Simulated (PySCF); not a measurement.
Structure problem from calculated spectra and properties.

Elements present: C, H, O and Si. Monoisotopic mass: 120.0427 u.

| Item | Value |
| --- | --- |
| UV, first state | lowest singlet excitation: 7.13 eV (174 nm, f = 0.002) [TDDFT CAM-B3LYP/def2-SVPD] |
| UV, strongest line | among the 8 lowest singlet transitions: S7 at 8.45 eV (147 nm, f = 0.074) [TDDFT CAM-B3LYP/def2-SVPD] |
| 13C NMR | chemical shifts (computed TMS as zero) by class: 21.3 (1 C), 20.4 (1 C), 19.3 (1 C) ppm [GIAO PBE0/pcSseg-1] |
| Rotational structure | rotational constants A, B, C: 6.763, 0.839, 0.793 GHz [GFN2-xTB] |
| 1H NMR | chemical shifts (computed TMS as zero) by class: 5.26 (2 H), 5.10 (3 H), 1.62 (2 H), 1.14 (2 H), 0.91 (3 H) ppm [GIAO PBE0/pcSseg-1] |
| Polarisability | 90.2 au [CAM-B3LYP/def2-SVPD] |
| Triplet | lowest triplet excitation (Tamm–Dancoff): 6.86 eV [TDA CAM-B3LYP/def2-SVPD] |
| NMR, other nuclei | isotropic shieldings of nuclei other than C and H, by class: 331 (1 O), 367 (1 Si), 394 (1 Si) ppm [GIAO PBE0/pcSseg-1] |
| Dipole | 1.03 D [CAM-B3LYP/def2-SVPD] |

Electronic properties: PySCF, gas phase, density fitting. Levels stand in brackets. The structure is a single GFN2-xTB conformer in the gas phase; no vibrational or solvent corrections. NMR values are class means; diastereotopic atoms form classes of their own.

**Question.** Which formula fits the mass and the elements?

**Answer.** C3H12OSi2 (calculated 120.0427). No other formula that holds each of these elements comes within 0.0003 u with a fitting electron parity and a possible valence count.

**Question.** Give a SMILES that accounts for the data.

**Answer.** Numbering: `[CH3:1][CH2:2][CH2:3][SiH2:4][O:5][SiH3:6]`. Its formula, C3H12OSi2, gives 0 degrees of unsaturation, so no ring and no π bond. 3 carbons fall into 3 classes; from least to most shielded: chain CH2 carbon [C2] (21.3 ppm), sp3 carbon bound to silicon [C3] (20.4 ppm), methyl carbon [C1] (19.3 ppm). Hydrogen classes from least to most shielded: 2 H on an oxygen-bound silicon, Si4 (5.26 ppm), 3 H on an oxygen-bound silicon, Si6 (5.10 ppm), 2 H on a chain CH2 carbon, C2 (1.62 ppm), 2 H on an sp3 carbon bound to silicon, C3 (1.14 ppm), 3 H on a methyl carbon, C1 (0.91 ppm, a mean of values up to 0.6 ppm apart in this geometry). The other shieldings belong to: 331 ppm, siloxane oxygen [O5]; 367 ppm, oxygen-bound silicon [Si4]; 394 ppm, oxygen-bound silicon [Si6]. The optimised geometry has point group C1 and is an asymmetric top. Structure: `CCC[SiH2]O[SiH3]`. Computed isomers that give other values at the same levels: `CC[SiH2]CO[SiH3]` (13C chemical shifts (computed TMS as zero) by class: 56.1 (1 C), 11.2 (1 C), 4.2 (1 C) ppm); `C[C@H](CO)[SiH2][SiH3]` (13C chemical shifts (computed TMS as zero) by class: 73.7 (1 C), 25.0 (1 C), 16.8 (1 C) ppm); `C[SiH2][SiH2]CCO` (13C chemical shifts (computed TMS as zero) by class: 66.1 (1 C), 20.3 (1 C), -8.3 (1 C) ppm). The assignments are read from this structure; whether some other isomer fits the data as well wasn't checked.

Conformer computed: `[CH3:1][CH2:2][CH2:3][SiH2:4][O:5][SiH3:6]`: C1–C2–C3–Si4 -64°, C2–C3–Si4–O5 -167°, C3–Si4–O5–Si6 -23°.

Wall time of the runs with 18 atoms in the input: PBE0/pcSseg-1 NMR shielding (4 runs), 20 to 40 s each; TDDFT CAM-B3LYP/def2-SVPD, 37 s. They ran on one thread of Arm Neoverse N1 or Arm Neoverse V1 (where recorded). Each time covers all that its run computed. Some hosts were shared with other jobs.
